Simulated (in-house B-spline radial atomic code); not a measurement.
## Ionising Ac7+ with different functionals

Computed with an all-electron radial atomic-structure program (B-spline basis): scalar-relativistic (spin-free X2C) Hamiltonian, Fermi nucleus of rms radius 5.66974 fm, spin-polarised at highest spin, spherical fractional occupations for the functionals, the average over the highest-spin determinants for Hartree-Fock. The ionisation energy is the difference of two self-consistent energies, [Xe] 4f14 5d10 6s2 6p2 → [Xe] 4f14 5d10 6s2 6p1, without Breit or QED terms; ε is the level of the shell that loses the electron (its least bound occupied spin orbital). There is no spin-orbit coupling in this Hamiltonian.

Hybrids are left out here: with spherical fractional occupations of an open shell their exact exchange keeps a self-interaction that integer-occupation calculations don't have.

```
           method          rung  ΔSCF (eV)  -ε(6p) (eV)
     Hartree-Fock  Hartree-Fock      95.29        95.55
         LDA VWN5           LDA          ?            ?
         LDA PW92           LDA      96.53        90.27
LDA exchange-only           LDA      95.20        88.98
              PBE           GGA      96.14        89.98
           PBEsol           GGA      96.26        90.09
             BLYP           GGA      96.07        89.81
             RPBE           GGA      96.04        89.91
             PW91           GGA      96.27        90.09
             BP86           GGA      96.32        90.12
             AM05           GGA      96.27        90.09
             OLYP           GGA          ?            ?
             TPSS      meta-GGA      96.01        89.93
             SCAN      meta-GGA      96.41        90.50
           r2SCAN      meta-GGA      96.32        90.35
          revTPSS      meta-GGA      96.04        89.99
```

(1) What does OLYP give?

(2) What does LDA VWN5 give?

(3) How do they compare with the NIST value?

Answers

(1) ΔSCF 96.25 eV, and -ε(6p) = 90.15 eV.

(2) ΔSCF 96.54 eV, and -ε(6p) = 90.28 eV.

(3) NIST lists 99 eV ± 2.1 (tabulated theory, ground level to ground level). Errors run from -3.70 to -2.36 eV; all lie within about twice that uncertainty, so the table can't rank the methods. Hartree-Fock also lacks correlation.

Time and hardware: 16 timed runs behind this needed 0.34 to 0.67 s of wall time each (median 0.4 s), on one thread (processor not recorded).
